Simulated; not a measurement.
Reactions of CH9NOSi2, SMILES `NC([SiH3])[SiH2]O`.

Computed with an electronic-structure code on PBE0-D4/def2-TZVP structures; ΔE is electronic, products minus reactants. CCSD(T)/CBS is the MP2 limit (def2-TZVPP, def2-QZVPP) plus CCSD(T) − MP2 in def2-TZVPP, frozen cores. This one scheme is used for every species. Double bonds are as drawn, so ΔE can hold a change between cis and trans. DFT in def2-TZVPP. def2 core potentials past Kr. For Br, Cd outer-core shells are correlated without core-valence functions, which leaves a few kJ/mol of doubt a bond. Scalar relativity is left out up to krypton. Each species was taken in one conformer, which may not be the lowest.

| reaction | CCSD(T)/CBS(def2) (kcal/mol) |
| --- | --- |
| `NC([SiH3])[SiH2]O` → `CN([SiH3])[SiH2]O` | -32.0 |
| `NC([SiH3])[SiH2]O` + `CC(O)=S` → `CC(=S)O[SiH2]O` + `NC[SiH3]` | -18.3 |
| `NC([SiH3])[SiH2]O` + `[SiH3]S` → `NC([SiH3])S[SiH3]` + silanol | 8.8 |
| `NC([SiH3])[SiH2]O` → `NC[SiH2]O` + `[SiH2]` | ? |
| `NC([SiH3])[SiH2]O` + `[SiH3]Br` → `O[SiH2][SiH2]Br` + `NC[SiH3]` | 0.9 |
| `NC([SiH3])[SiH2]O` + `[AlH2]/[CH]=C/Cl` → `O[SiH2]/C=C/Cl` + `N[CH]([AlH2])[SiH3]` | 3.3 |
| `NC([SiH3])[SiH2]O` + `[OH][Cd][OH]` → `[OH][Cd][O][SiH3]` + `NC[SiH2]O` | -27.7 |
| `NC([SiH3])[SiH2]O` + `Cl[SiH2][SiH](Cl)Cl` → `O[SiH2][SiH](Cl)Cl` + `NC([SiH3])[SiH2]Cl` | -0.1 |
| `NC([SiH3])[SiH2]O` → `OC([SiH3])N[SiH3]` | ? |
| `NC([SiH3])[SiH2]O` + `CBN` → `CBN[SiH3]` + `NC[SiH2]O` | ? |

**Question.** Fill in the missing values. (Estimate.)

**Answer.** The program gave: `NC([SiH3])[SiH2]O` → `NC[SiH2]O` + `[SiH2]`: +54.0 kcal/mol; `NC([SiH3])[SiH2]O` → `OC([SiH3])N[SiH3]`: +26.1 kcal/mol; `NC([SiH3])[SiH2]O` + `CBN` → `CBN[SiH3]` + `NC[SiH2]O`: -11.4 kcal/mol.

Largest T1 diagnostic: 0.017, for `[OH][Cd][OH]`.

Wall times of runs on species here (3 to 14 atoms): PBE0-D4/def2-TZVPP single point (23 runs), 0.25 to 10 s each on 2 to 4 threads, plus one NVIDIA H100 GPU for 3 of the runs; PBE0-D4/def2-TZVP vibrational analysis (15 runs), 0.9 s to 2.7 min each on 2 to 4 threads. They ran on various AMD EPYC, Arm Neoverse and Intel Xeon processors (where recorded). Some hosts and some GPUs were shared, and the program was a development build.
